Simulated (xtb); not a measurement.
H₃OSi (SMILES [O][SiH3]), doublet, at a GFN2-xTB geometry; xtb with GFN2-xTB with ALPB(water).

This input is right and runs as meant.

Input for xtb:
```
$ xtb mol.xyz --gfn 2 --chrg 0 --uhf 1 --alpb water --json

# file mol.xyz
5

O      1.10385028    -0.07317263    -0.13629678
Si    -0.40797618     0.05780856     0.04472453
H     -1.06470779     1.35524447    -0.10446649
H     -0.88650509    -0.59908882     1.32165800
H     -1.16792280    -0.98009444    -0.75296067
```

It converges to -7.28735 Eh.

Edit:
```diff
-$ xtb mol.xyz --gfn 2 --chrg 0 --uhf 1 --alpb water --json
+$ xtb mol.xyz --gfn 2 --chrg 0 --uhf 1 --alpb wtaer --json
```

Task: What does the program do after this edit?

Result: The solvent name is misspelt. The program stops before any SCF cycle: `-1- solv_model_loadInternalParam: solvent: 'wtaer' is not parametrized`.

Edit:
```diff
-$ xtb mol.xyz --gfn 2 --chrg 0 --uhf 1 --alpb water --json
+$ xtb mol.xyz --gfn 2 --chrg 1 --uhf 1 --alpb water --json
```

Task: What does the program do after this edit?

Result: The charge was typed as 1. The run ends without an error, but with the wrong result: -6.85122 Eh against -7.28735 Eh for the correct input (273.7 kcal/mol). Signs: gap 0.14 eV in place of 6.60 eV; gradient norm 0.046 Eh/bohr in place of 0.008 Eh/bohr.

Edit:
```diff
 5
-
```

Task: What does the program do after this edit?

Result: The XYZ file lacks its comment line. The program stops before any SCF cycle: `-1- Error: Atom number missmatch in xyz file`.

Edit:
```diff
 # file mol.xyz
-5
+6
```

Task: Predict the outcome of the edited job.

Result: The first line of the XYZ file counts one atom too many. The program stops before any SCF cycle: `-1- Error: Atom number missmatch in xyz file`.
